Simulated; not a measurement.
`CC[SiH2]F` → `CC[Si]F` + H₂ at 298.15 K and 1 bar (silylene formation by 1,1-elimination).

Isolated molecules relaxed with PBE0-D4/def2-TZVP; ΔE leaves out vibrations. CBS: MP2 limit from def2 TZ/QZ plus the TZ coupled-cluster correction, frozen cores. This one scheme is used for every species. One conformer a species, not always the lowest.

```csv
species,CCSD(T)/CBS energy (Eh),H − E (kJ/mol),S (J/(mol·K))
`CC[SiH2]F`,-469.26003,242.2,319.4
`CC[Si]F`,-468.00242,192.7,323.2
H₂,-1.17544,35.1,130.4
```

H − E and S are ideal-gas, rigid-rotor, harmonic terms from PBE0-D4/def2-TZVP, for one conformer and one mirror image of each species. For small species the MP2-based limit differs from directly extrapolated CCSD(T) by up to some mEh (0.8 for H₂); such offsets cancel only in part. 1 Eh = 2625.50 kJ/mol, R = 8.31446 J/(mol·K).

By hand: ΔE, ΔH, ΔS and ΔG.

ΔE = (-468.00242) + (-1.17544) − (-469.26003) = 0.08217 Eh = 215.7 kJ/mol. Δ(H − E) = 192.7 + 35.1 − 242.2 = -14.4, so ΔH = 201.3 kJ/mol. ΔS = 323.2 + 130.4 − 319.4 = 134.2 J/(mol·K). ΔG = 201.3 − 298.15 × (134.2)/1000 = 161.3 kJ/mol.

By hand: the equilibrium constant, and the temperature at which ΔG would vanish if ΔH and ΔS stayed fixed.

log₁₀ K = −ΔG/(RT ln 10) = -28.3. ΔG = 0 at ΔH/ΔS = 1500 K.

The number of gas molecules changes by +1, which sets the sign of ΔS. A doubt of 5 kJ/mol in ΔE shifts log₁₀ K by 0.9 here. Other conformers and mirror images would add mixing entropy, several J/(mol·K) or more a flexible species. Modes under 60 cm⁻¹, often nearly free rotors, make the harmonic entropy too high. These are equilibria of isolated gas molecules and say nothing of rates. Largest T1 diagnostic: 0.013 (customary marks: 0.02 for closed shells, 0.045 for open ones).

Wall-clock times of runs on species here (2 to 11 atoms): PBE0-D4/def2-TZVP relaxation (3 runs), 0.15 to 22 s each on 2 threads, plus one NVIDIA H100 GPU for one of the runs; PBE0-D4/def2-TZVP vibrational analysis (3 runs), 0.15 s to 1.7 min each on 2 threads, plus one NVIDIA H100 GPU for one of the runs. The processor was AMD EPYC 7R13 (where recorded). Some hosts and some GPUs were shared, so the times are rough. The program was a development build.
